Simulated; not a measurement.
`[SiH3][SiH]1CC1` + `NC[SiH2]Cl` → `NC[SiH3]` + `Cl[SiH2][SiH]1CC1`  (redistribution)

Calculated with an electronic-structure code (gas phase, PBE0-D4/def2-TZVP geometries, no zero-point term in ΔE). CCSD(T)/CBS adds triple-zeta CCSD(T) − MP2 to the extrapolated MP2 energy (def2 sets, frozen cores). DFT in def2-TZVPP. Each species was taken in one conformer, which may not be the lowest.

| level | ΔE (kJ/mol) |
| --- | --- |
| B2PLYP | 12.0 |
| PBE0 | 12.9 |
| MP2/def2-QZVPP | 11.2 |
| CCSD/CBS(def2) | 11.8 |

**Question.** What does CCSD(T)/CBS give? (Estimate.)

**Answer.** The calculation gave: +11.4 kJ/mol. The listed levels differ from it by 0.6, 1.5, -0.2, 0.4 kJ/mol.

Largest T1 diagnostic among the species: 0.012.

CCSD(T)/CBS has its own doubt, a few kJ/mol and more with outer-core shells, so smaller differences from it don't rank the levels.

Wall times of runs on species here: PBE0-D4/def2-TZVP vibrational analysis (2 runs), 81 s to 2 min each. They ran on 2 threads of Arm Neoverse V2 or Intel Xeon Platinum 8581C. Shared hosts; development build.
